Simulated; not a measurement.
Consider the redistribution: `[CH3][GeH]([F])[N]=C=O` + `[Cl][Al]([Cl])[SeH]` → `[CH3][GeH]([F])[SeH]` + `O=C=[N][Al]([Cl])[Cl]`.

Program: an electronic-structure code. Geometries: PBE0-D4/def2-TZVP. ΔE: electronic, gas phase. CCSD(T)/CBS is the MP2 limit (def2-TZVPP, def2-QZVPP) plus CCSD(T) − MP2 in def2-TZVPP, frozen cores. DFT in def2-TZVPP. For Ge, Se outer-core shells are correlated without core-valence functions, which leaves a few kJ/mol of doubt a bond. Scalar relativity is left out up to krypton. One conformer a species, not always the lowest.

`[CH3][GeH]([F])[N]=C=O`:

Cartesian coordinates in Å:
```
C 0.446 -0.484 1.597
Ge -0.365 -0.534 -0.145
F -2.038 -0.090 0.017
N 0.396 0.765 -1.176
C 0.139 1.455 -2.126
O -0.037 2.156 -3.038
H 1.514 -0.689 1.515
H 0.304 0.507 2.027
H -0.014 -1.229 2.247
H -0.345 -1.857 -0.918
```

`[Cl][Al]([Cl])[SeH]`:

```xyz
5

Cl    0.623   -2.087   -0.042
Al    0.342   -0.086    0.455
Cl    1.269    0.697    2.143
Se   -0.974    1.292   -0.816
H    -1.259    0.184   -1.740
```

`[CH3][GeH]([F])[SeH]`:

Cartesian coordinates in Å:
```
C 0.435 -0.808 0.818
Ge -0.773 0.322 -0.186
F -0.983 1.758 0.787
Se 0.074 0.944 -2.278
H 0.602 -1.744 0.284
H 1.388 -0.296 0.952
H 0.004 -1.019 1.797
H -2.188 -0.227 -0.418
H 1.441 1.071 -1.755
```

`O=C=[N][Al]([Cl])[Cl]`:

```xyz
6

O    -2.645    0.804    1.115
C    -1.613    0.492    0.680
N    -0.551    0.170    0.232
Al    0.995   -0.303   -0.419
Cl    2.306    1.141   -1.109
Cl    1.509   -2.304   -0.499
```

(1) Is it downhill or uphill in electronic energy at CCSD(T)/CBS, and by how much? (Estimate.)

(2) What do these levels give: LDA (SPW92), BLYP-D4, r2SCAN-D4, PBE0-D4, r2SCANh-D4, ωB97X-V, ωB97M-V, PBE-QIDH, PBE, CCSD/def2-SVP, CCSD(T)/def2-SVP, MP2/def2-TZVPP? (Best estimate.)

(3) What do rigid-rotor, harmonic-oscillator terms from PBE0-D4/def2-TZVP frequencies (298.15 K, 1 bar) make of the CCSD(T)/CBS value? (Estimate.)

Largest T1 diagnostic among the species: 0.014.

## Answers

(1) The calculation gave: Downhill: ΔE = -5.5 kcal/mol.

(2) The calculation gave: LDA (SPW92) -6.1, BLYP-D4 -7.8, r2SCAN-D4 -6.8, PBE0-D4 -6.1, r2SCANh-D4 -6.7, ωB97X-V -5.9, ωB97M-V -6.3, PBE-QIDH -5.5, PBE -6.3, CCSD/def2-SVP -6.1, CCSD(T)/def2-SVP -5.8, MP2/def2-TZVPP -5.4 kcal/mol.

(3) The calculation gave: ΔZPE = -0.1 kcal/mol, ΔH = -5.5 kcal/mol, ΔS = -6 J/(mol·K), ΔG = -5.1 kcal/mol. Modes under 50 cm⁻¹ make the entropy rough.

Leaving LDA and LC-ωPBE aside and taking each functional with its dispersion term where it has one, the values spread over 2.3 kcal/mol, from BLYP-D4 to PBE-QIDH. In def2-TZVPP, CCSD(T) changes the Hartree–Fock value by +0.9 kcal/mol (the triples alone add +0.3 kcal/mol) and MP2 changes it by +1.0 kcal/mol.

Wall times of runs on species here (5 to 10 atoms): LC-wPBE/def2-TZVPP single point, 1.7 s on 4 threads; PBE0-D4/def2-TZVPP single point (4 runs), 1.9 to 4.7 s each on 2 to 4 threads; CCSD(T)/def2-SVP single point (4 runs), 2 to 15 s each on 2 to 4 threads; B97M-V/def2-TZVPP single point (4 runs), 4.5 to 12 s each on 2 to 4 threads; PBE0-D4/def2-TZVP relaxation (4 runs), 15 s to 2.7 min each on 2 to 4 threads; CCSD(T)/def2-TZVPP single point (4 runs), 60 s to 6.2 min each on 2 to 4 threads. They ran on Arm Neoverse V1 or Arm Neoverse V2 (where recorded). Some hosts were shared with other jobs. The program was a development build.
